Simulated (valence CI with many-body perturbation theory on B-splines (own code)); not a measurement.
## Forbidden lines of Fl⁹⁹⁺

Method: configuration interaction combined with many-body perturbation theory (CI+MBPT): five valence electrons over a frozen Dirac-Fock core [Ne], radial functions for each j: 9 s, 9 p, 8 d, 6 f, 3 g, 1 h, with the one-electron correlation potential Σ1 (screened to all orders), the two-electron term Σ2, the three-electron term Σ3, Breit, model QED; selected single and double excitations, second order for the rest (own B-spline code, finite nucleus).

No measured spectrum was set against this ion. As an estimate, large intervals hold to a few tenths of a per cent, small ones and those within an open d or f shell to about a per cent. Among the levels kept, up to 630 cm⁻¹ of a level comes from second order outside the variational space, and about a tenth of that is noise between levels of different J, which matters for small intervals. The start configuration was taken from a lighter ion of the sequence.

Lines 1 to 27 of 27 in falling wavelength, among levels below 359.64 Ry, chosen from the decays that carry over 1 % of a level's rate. Wavelengths and rates use the calculated energies. Electric multipoles are in the length gauge, E1 and E2 with the static RPA response of the core. S is in atomic units (e²a₀⁴ for E2 and M2, e²a₀⁶ for E3), for M1 in squared Bohr magnetons. Weak lines are less certain than strong ones. Lines between different terms over intervals too small for the method are left out, as are lines whose strength nearly cancels.

Levels are named by their leading jj configuration (3d3/2^4 stands for four electrons in 3d with j = 3/2), which in mixed levels can hold well under half, so a name can repeat and another be missing. Letters in brackets count levels of one name in rising energy.

```
λ vac (nm)                               Upper                           Lower  Type   A (s⁻¹)  S (a.u.)
     2.095      (3s^2 3p1/2 3p3/2 3d5/2) J=9/2  (3s^2 3p1/2 3p3/2 3d3/2) J=7/2    M1  1.15e+09  3.90e+00
    0.3815  (3s^2 3p1/2 3p3/2 3d5/2) J=7/2 [a]      (3s^2 3p1/2^2 3d5/2) J=5/2    M1  1.57e+11  2.59e+00
    0.3815  (3s^2 3p1/2 3p3/2 3d5/2) J=7/2 [a]      (3s^2 3p1/2^2 3d5/2) J=5/2    E2  3.55e+09  2.05e-05
    0.3793      (3s^2 3p1/2 3p3/2 3d5/2) J=9/2      (3s^2 3p1/2^2 3d5/2) J=5/2    E2  2.65e+10  1.86e-04
    0.3789  (3s^2 3p1/2 3p3/2 3d3/2) J=5/2 [a]      (3s^2 3p1/2^2 3d3/2) J=3/2    M1  8.74e+10  1.06e+00
    0.3789  (3s^2 3p1/2 3p3/2 3d3/2) J=5/2 [a]      (3s^2 3p1/2^2 3d3/2) J=3/2    E2  1.31e+10  5.50e-05
    0.3787  (3s^2 3p1/2 3p3/2 3d5/2) J=3/2 [a]      (3s^2 3p1/2^2 3d5/2) J=5/2    M1  9.24e+10  7.44e-01
    0.3780  (3s^2 3p1/2 3p3/2 3d5/2) J=5/2 [a]      (3s^2 3p1/2^2 3d5/2) J=5/2    M1  9.72e+10  1.17e+00
    0.3777  (3s^2 3p1/2 3p3/2 3d3/2) J=1/2 [a]      (3s^2 3p1/2^2 3d3/2) J=3/2    M1  1.51e+11  6.03e-01
    0.3776          (3s^2 3p1/2 3p3/2^2) J=3/2      (3s^2 3p1/2^2 3p3/2) J=3/2    M1  2.70e+11  2.16e+00
    0.3776          (3s^2 3p1/2 3p3/2^2) J=3/2      (3s^2 3p1/2^2 3p3/2) J=3/2    E2  1.41e+10  3.86e-05
    0.3768      (3s^2 3p1/2 3p3/2 3d3/2) J=7/2      (3s^2 3p1/2^2 3d3/2) J=3/2    E2  2.95e+10  1.60e-04
    0.3758          (3s^2 3p1/2 3p3/2^2) J=5/2      (3s^2 3p1/2^2 3p3/2) J=3/2    E2  4.95e+10  1.99e-04
    0.3758          (3s^2 3p1/2 3p3/2^2) J=5/2      (3s^2 3p1/2^2 3p3/2) J=3/2    M1  4.50e+10  5.31e-01
    0.3752  (3s^2 3p1/2 3p3/2 3d5/2) J=5/2 [b]      (3s^2 3p1/2^2 3d5/2) J=5/2    M1  8.20e+10  9.63e-01
    0.3725          (3s^2 3p1/2 3p3/2^2) J=1/2      (3s^2 3p1/2^2 3p3/2) J=3/2    M1  1.39e+11  5.32e-01
    0.3725          (3s^2 3p1/2 3p3/2^2) J=1/2      (3s^2 3p1/2^2 3p3/2) J=3/2    E2  3.65e+10  4.68e-05
    0.3724  (3s^2 3p1/2 3p3/2 3d5/2) J=3/2 [b]      (3s^2 3p1/2^2 3d5/2) J=5/2    M1  8.87e+10  6.79e-01
    0.3453      (3s 3p1/2^2 3p3/2 3d5/2) J=9/2      (3s^2 3p1/2^2 3d5/2) J=5/2    M2  1.26e+09  5.50e-06
    0.3080  (3s 3p1/2^2 3p3/2 3d3/2) J=5/2 [a]      (3s^2 3p1/2^2 3p3/2) J=3/2    E2  3.85e+10  5.72e-05
    0.3071          (3s 3p1/2^2 3d3/2^2) J=3/2      (3s^2 3p1/2^2 3d3/2) J=3/2    E2  3.40e+10  3.32e-05
    0.3065      (3s 3p1/2^2 3p3/2 3d3/2) J=7/2      (3s^2 3p1/2^2 3p3/2) J=3/2    E2  6.29e+10  1.22e-04
    0.3057          (3s 3p1/2^2 3d3/2^2) J=5/2      (3s^2 3p1/2^2 3d3/2) J=3/2    E2  1.27e+11  1.81e-04
    0.3028          (3s 3p1/2^2 3d3/2^2) J=1/2      (3s^2 3p1/2^2 3d3/2) J=3/2    E2  9.36e+10  4.25e-05
    0.2663  (3s 3p1/2^2 3p3/2 3d5/2) J=7/2 [a]      (3s^2 3p1/2^2 3p3/2) J=3/2    E2  1.20e+11  1.15e-04
    0.2658  (3s 3p1/2^2 3p3/2 3d5/2) J=3/2 [a]      (3s^2 3p1/2^2 3p3/2) J=3/2    E2  2.37e+11  1.12e-04
    0.2637      (3s 3p1/2^2 3p3/2 3d5/2) J=1/2      (3s^2 3p1/2^2 3p3/2) J=3/2    E2  2.21e+11  5.02e-05
```

Time and hardware: the calculation behind this took 2.7 min on one thread of Arm Neoverse V1. The host was shared with other jobs.
